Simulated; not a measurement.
The numbers below are computed, except where a source is named.
Ce III, 56 electrons, occupied as [Kr] 4d10 4f2 5p6 5d2 (not the ground configuration).

Level of theory: scalar-relativistic Kohn-Sham, BLYP, spin-polarised, spherical densities, finite nucleus; open shells are filled with parallel spins first (spin-orbit coupling, left out, can overturn this in heavy ions); Fermi nuclear charge, rms radius 4.8771 fm (a radial shooting solver on a logarithmic mesh with Libxc functionals).

Energy parts (hartree):
| part | energy |
|---|---|
| total | -8857.4814 |
| kinetic | 9387.3083 |
| electron-nucleus | -21427.8140 |
| Hartree | 3392.7063 |
| exchange-correlation | -209.6820 |

Orbitals (lengths in bohr, moments of r in powers of bohr; <r^-3> diverges for s and p1/2; r(max) is where P^2 peaks):
| orbital | occ. | eigenvalue (hartree) | r(max) | <1/r> | <r^-3> |
|---|---|---|---|---|---|
| 1s up | 1 | -1480.499 | 0.01574 | 63.34 | - |
| 1s down | 1 | -1480.500 | 0.01574 | 63.34 | - |
| 2s up | 1 | -237.4601 | 0.08907 | 14.60 | - |
| 2s down | 1 | -237.4572 | 0.08907 | 14.60 | - |
| 2p up | 3 | -212.7534 | 0.07166 | 13.83 | 7976 |
| 2p down | 3 | -212.7512 | 0.07166 | 13.83 | 7976 |
| 3s up | 1 | -51.46803 | 0.2546 | 5.299 | - |
| 3s down | 1 | -51.44947 | 0.2546 | 5.301 | - |
| 3p up | 3 | -43.60927 | 0.2492 | 5.018 | 1596 |
| 3p down | 3 | -43.59063 | 0.2492 | 5.020 | 1597 |
| 3d up | 5 | -32.43816 | 0.2051 | 4.761 | 218.8 |
| 3d down | 5 | -32.42246 | 0.2051 | 4.762 | 219.0 |
| 4s up | 1 | -10.80246 | 0.5935 | 2.207 | - |
| 4s down | 1 | -10.74556 | 0.5933 | 2.207 | - |
| 4p up | 3 | -8.24320 | 0.6198 | 2.034 | 342.0 |
| 4p down | 3 | -8.18602 | 0.6197 | 2.034 | 342.0 |
| 4d up | 5 | -4.56050 | 0.6539 | 1.769 | 38.30 |
| 4d down | 5 | -4.50258 | 0.6536 | 1.770 | 38.32 |
| 4f up | 2 | -0.71989 | 0.7196 | 1.196 | 4.112 |
| 4f down | 0 | -0.65953 | 0.7187 | 1.196 | 4.121 |
| 5p up | 3 | -1.39877 | 1.542 | 0.7531 | 51.64 |
| 5p down | 3 | -1.33612 | 1.541 | 0.7519 | 51.51 |
| 5d up | 2 | -0.60655 | 2.054 | 0.5231 | 3.393 |
| 5d down | 0 | -0.55461 | 2.076 | 0.5089 | 3.186 |

The highest occupied level is 5d up at -16.505 eV. The configuration is held as typed, so some empty levels lie below it. Summed over all electrons, <r^2> = 49.59 bohr^2, which gives a Langevin (diamagnetic) susceptibility term of -39.3 x 10^-6 cm^3/mol. Spin moment in Bohr magnetons: 4. The electron density at the nucleus is 3.975e+05 e/bohr^3 (large components only). The spin density at the nucleus is -2.889 e/bohr^3 (1s -0.008, 2s -0.340, 3s -2.348, 4s -0.193). The density falls to 0.001 e/bohr^3 at r = 4.07 bohr.

The run behind this took 0.22 s of wall time on one thread of Arm Neoverse V2. The host was shared with other jobs.
